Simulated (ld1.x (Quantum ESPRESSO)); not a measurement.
**Pseudopotential generation for holmium: PAW, BLYP, scalar-relativistic.**

Ho (Z = 67), PAW, made with ld1.x (Quantum ESPRESSO) 7.5 (BLYP, scalar-relativistic). Core [Kr] 4d10, reference 4f11 5s2 5p6 5d0 6s1 6p0 (charge +1). Waves: 5s (bound): rcut 1.65, rcutus 1.70 bohr; 6s (bound): rcut 1.65, rcutus 1.70 bohr; 5p (bound): rcut 2.25, rcutus 2.45 bohr; 6p (bound, empty): rcut 2.25, rcutus 2.45 bohr; 5d (bound, empty): rcut 2.05, rcutus 2.70 bohr; 5d channel at 0.65 Ry: rcut 2.05, rcutus 2.70 bohr; 4f (bound): rcut 1.20, rcutus 1.45 bohr; 4f channel at 2 Ry: rcut 1.20, rcutus 1.45 bohr. Local part: all-electron potential smoothed inside 2.40 bohr (lloc = -1). Core correction: Bessel-smoothed model core, default radius (core density twice the valence density). Augmentation charge: BESSEL, radius 1.15 bohr.

All-electron outer shells of the reference configuration (BLYP, scalar-relativistic, ld1.x):

| shell | level (eV) | outermost node (bohr) | outermost maximum (bohr) |
| --- | --- | --- | --- |
| 4p | -309.19 | 0.27 | 0.51 |
| 4d | -165.42 | 0.25 | 0.52 |
| 5s | -56.78 | 0.61 | 1.13 |
| 5p | -32.24 | 0.66 | 1.29 |
| 4f | -9.48 | – | 0.53 |
| 6s | -9.01 | 1.54 | 3.18 |
| 5d | -6.74 | 0.75 | 2.03 |
| 6p | -5.45 | 1.87 | 4.14 |

Calculated quality:

```json
{
 "Cutoffs needed": "90 Ry and 140 Ry (the cutoffs (Ry, on a coarse ladder) from which the occupation-weighted sum of valence levels, in a spherical-Bessel basis at the reference potential, stays within 10 and 1 mRy of its value at 400 Ry)",
 "Ghost test": "no extra level below or beside the all-electron valence levels (s, p, d, f tested) (spherical-Bessel basis up to 400 Ry, 20 bohr box)",
 "Configuration tests": "test run stopped at test 3 of 7 (negative rho)",
 "Lowest eigenvalue of the overlap operator": "0.07 (p channel)"
}
```

Generation and tests took about 2.5 s on one core of a shared server CPU.
